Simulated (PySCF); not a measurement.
H$_{2}$Al$_{2}$F$_{4}$, singlet, at a GFN2-xTB geometry (such geometries of metal compounds can be far from the true shape).

Input for PySCF:
```python
from pyscf import gto, scf, dft

mol = gto.M(
    atom='''
Al    1.26899936    0.00390037    0.00215817
Al   -1.26899936   -0.00390037   -0.00215817
H    -0.00373604    1.21325691    0.00411433
F     2.02790463    0.00134015    1.44625611
F     2.03278201    0.01114068   -1.43935016
H     0.00373604   -1.21325691   -0.00411433
F    -2.03278201   -0.01114068    1.43935016
F    -2.02790463   -0.00134015   -1.44625611
''',
    basis='6-31g',
    verbose=4,
)

mf = dft.RKS(mol)
mf.xc = 'm06l'
mf.kernel()
```

Problem. What does this run give for the number of basis functions, total energy, Mulliken (on the basis functions themselves) charges in atom order, dipole moment?

Solution. 
```yaml
number_of_basis_functions: 66
total_energy: -885.4967 Eh
Mulliken (on the basis functions themselves) charges in atom order: Al1 1.36, Al2 1.36, H3 -0.32, F4 -0.52, F5 -0.52, H6 -0.32, F7 -0.52, F8 -0.52
dipole_moment: 0.00 D
```
